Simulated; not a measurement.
Species: the plutonium ion Pu39+. Configuration: [Kr] 4d10 4f9 (the NIST ground configuration). All-electron calculation, scalar-relativistic Kohn-Sham, RPBE, spin-polarised, spherical densities, finite nucleus; open shells are filled with parallel spins first (spin-orbit coupling, left out, can overturn this in heavy ions); Fermi nuclear charge, rms radius 5.8948 fm. Program: a radial shooting solver on a logarithmic mesh with Libxc functionals.

Radial electron density D(r) = 4 pi r^2 rho(r):

| r (bohr) | D(r) (e/bohr) | spin D(r) |
|---|---|---|
| 0.001237 | 32.15 | -0.000405 |
| 0.001585 | 43.21 | -0.000537 |
| 0.002015 | 56.46 | -0.000690 |
| 0.002562 | 72.12 | -0.000865 |
| 0.003256 | 89.53 | -0.00105 |
| 0.00414 | 107.2 | -0.00123 |
| 0.005263 | 122.9 | -0.00141 |
| 0.00669 | 133.5 | -0.00158 |
| 0.008505 | 136.5 | -0.00186 |
| 0.0109 | 131.4 | -0.00249 |
| 0.01385 | 122.8 | -0.00379 |
| 0.01761 | 119.7 | -0.00610 |
| 0.02239 | 131.0 | -0.00914 |
| 0.02846 | 156.8 | -0.0110 |
| 0.03618 | 181.0 | -0.00588 |
| 0.046 | 182.0 | 0.0221 |
| 0.05848 | 159.7 | 0.126 |
| 0.07494 | 146.4 | 0.496 |
| 0.09526 | 164.4 | 1.57 |
| 0.1211 | 174.9 | 4.14 |
| 0.154 | 139.2 | 8.85 |
| 0.1957 | 101.1 | 14.8 |
| 0.2488 | 106.7 | 18.5 |
| 0.3163 | 107.0 | 16.4 |
| 0.4021 | 64.47 | 9.65 |
| 0.5152 | 19.42 | 3.28 |
| 0.655 | 2.896 | 0.601 |
| 0.8327 | 0.1823 | 0.0492 |
| 1.059 | 0.003969 | 0.00137 |

D(r) has 4 maxima, at r = 0.00824, 0.0411, 0.115, 0.285 bohr, and minima at 0.0168, 0.0732, 0.210 bohr, inside which lie 1.84, 10.88, 30.30 electrons.

Cost: the run behind this took 0.22 s on one thread (processor not recorded).
